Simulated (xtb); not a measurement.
Si(CCH)(Cl)(Me)2 (C₄H₇ClSi), SMILES C#C[Si](Cl)(C)C. All values are semi-empirical tight-binding results from xtb (GFN2-xTB unless named), good for trends rather than for accurate numbers. The structure is a stationary point at GFN2-xTB.

Computed properties:
```json
{
  "point_group_as_xtb_finds_it": "Cs",
  "orbital_gap": "5.19 eV",
  "dipole_moment": "2.06 D",
  "zero_point_energy": "58.9 kcal/mol",
  "G − E(el) at 298.15 K (modified RRHO)": "37.0 kcal/mol",
  "static polarisability (D4 model)": "85.7 bohr³",
  "solvation energy, GFN2-xTB/ALPB(water)": "-2.4 kcal/mol",
  "solvation energy, GFN2-xTB/ALPB(dmso)": "-7.3 kcal/mol"
}
```
